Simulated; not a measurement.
Question: Valence configurations of the radon ion Rn+. Calculated with a radial shooting solver on a logarithmic mesh with Libxc functionals: Dirac Kohn-Sham, PBE, spin-unpolarised, spherical densities, finite nucleus; open shells fill j = l - 1/2 first; Fermi nuclear charge, rms radius 5.6915 fm. Order these by energy: [Xe] 4f13 5d10 6s2 6p6; [Xe] 4f14 5d9.5 6s2 6p5.5; [Hg] 6p5; [Xe] 4f14 5d9 6s2 6p6; [Xe] 4f14 5d10 6s1.5 6p5.5; [Xe] 4f13.5 5d10 6s2 6p5.5.

Answer: From the lowest, in eV above it: [Hg] 6p5 0.000; [Xe] 4f14 5d10 6s1.5 6p5.5 7.864; [Xe] 4f14 5d9.5 6s2 6p5.5 19.734; [Xe] 4f14 5d9 6s2 6p6 40.405; [Xe] 4f13.5 5d10 6s2 6p5.5 106.11; [Xe] 4f13 5d10 6s2 6p6 217.53. NIST lists [Hg] 6p5 as the ground configuration; this level of theory agrees among the configurations tried. The energies are those of spherical spin-averaged densities, not of single terms.

Run times: 6 timed runs behind this took 0.18 to 0.19 s of wall time each (median 0.19 s), on one thread (processor not recorded).
